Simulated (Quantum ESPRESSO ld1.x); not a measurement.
Q: These are the eigenvalues of the occupied orbitals of an atom or ion with whole-number occupations (hartree). All-electron calculation, non-relativistic Kohn-Sham, revPBE, spin-unpolarised, spherical densities, point nucleus. Program: ld1.x of Quantum ESPRESSO 7.5.

orbital  eigenvalue
1s         -3053.06
2s         -517.548
2p         -498.877
3s         -124.843
3p         -115.913
3d         -99.2522
4s         -28.4702
4p         -24.5075
4d         -17.1778
4f         -7.19192
5s         -5.02880
5p         -3.65459
5d         -1.38272
6s         -0.48277
6p         -0.21056

Which element is it, and in what charge state? The configuration may be excited.

A: Z = 84, polonium, charge 0: Po in [Hg] 6p4. The list shows which subshells hold electrons but not how many an open one holds; the 1s level, -3053.1 hartree, gives Z - s = 78.1 by -(Z - s)^2/2, which with screening narrows Z to a few neighbours, and the depths of the outer levels then fix element, charge and occupations together.

Cost: the calculation behind this took 0.67 s of wall time on one thread (processor not recorded).
